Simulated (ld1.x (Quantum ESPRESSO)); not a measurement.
Transferability test, RRKJ potential for C (Z = 6)

ld1.x (Quantum ESPRESSO) 7.5 input, shortened:

```
&input
   title='C', zed=6., rel=1, dft='PBE', iswitch=3,
   config='[He] 2s2 2p1 3d-2'
 /
 &inputp
   pseudotype=2, tm=.false., rho0=0.02, lloc=2,
   nlcc=.true., rcore=1.10
 /
3
2S  1  0   2.00   0.00  1.30  1.30  0.0
2P  2  1   1.00   0.00  1.85  1.85  0.0
3D  3  2  -2.00   0.10  1.45  1.45  0.0
 &test
   configts(1)='2s2 2p1'
 /
```

Energies are relative to the spin-unpolarised reference configuration 2s2 2p1; without spin polarisation the order of configurations can differ from experiment.

| valence configuration | charge | ΔE all-electron (eV) | error AE − PS (meV) |
| --- | --- | --- | --- |
| 2s2 2p2 | 0 | -10.862 | +23 |
| 2s2 2p0 | +2 | 24.156 | +122 |
| 2s1 2p0 | +3 | 72.350 | +366 |
| 2s2 2p2.3 | -0.3 | -12.020 | +27 |
| 2s1 2p2 | +1 | 8.754 | +4.4 |
| 2s2 2p1.5 | +0.5 | -6.898 | +9.4 |
| 2s1 2p3 | 0 | -2.384 | +57 |

Levels in the configuration 2s1 2p0:

| level | all-electron (eV) | pseudo (eV) |
| --- | --- | --- |
| 2s | -56.106 | -55.754 |

Time and hardware: the calculation behind this took 2.2 s of wall time on one thread (processor not recorded).
